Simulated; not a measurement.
`C[C@H]1[SiH2][C@@H]1Cl` from Hartree–Fock to CCSD(T)

```xyz
12

C    -0.152    1.504   -0.504
C     0.179    0.034   -0.502
Si    0.954   -0.919    0.896
C    -0.773   -0.923    0.219
Cl   -1.462   -2.258   -0.702
H     0.700    2.098   -0.842
H    -0.419    1.857    0.495
H    -0.997    1.715   -1.167
H     0.484   -0.355   -1.472
H     1.846   -2.050    0.571
H     1.187   -0.272    2.206
H    -1.547   -0.431    0.801
```

Charge 0, multiplicity 1. The geometry is a stationary point of PBE0-D4/def2-TZVP. Frozen core, restricted reference, the Gaussian-basis code of the program. CBS rows extrapolate triple and quadruple zeta; past MP2 they add the triple-zeta difference.

```json
{"basis": "def2-SVP", "HF (Eh)": "-865.73301", "MP2 corr.": "-0.65572"}
{"basis": "def2-TZVPP", "HF (Eh)": "-866.12384", "MP2 corr.": "-0.82669"}
{"basis": "def2-QZVPP", "HF (Eh)": "-866.15107", "MP2 corr.": "-0.88729"}
```

Q: Estimate the CCSD correlation energy and the (T) correction in each basis where they were run (hartree).

A: 
| basis | CCSD corr. | (T) |
| --- | --- | --- |
| def2-SVP | -0.71626 | -0.02263 |
| def2-TZVPP | -0.88275 | -0.03876 |
| CBS(def2) | -0.98823 | as TZ |

Wall-clock times of runs on this molecule (12 atoms): PBE0-D4/def2-SVP single point, 1.4 s; PBE0-D4/def2-TZVPP single point, 4.1 s; PBE0-D4/def2-TZVP relaxation, 41 s; PBE0-D4/def2-QZVPP single point, 43 s; CCSD(T)/def2-TZVPP single point, 6.6 min; PBE0-D4/def2-TZVP vibrational analysis, 11 min. They ran on 4 threads (processor not recorded). The program was a development build.
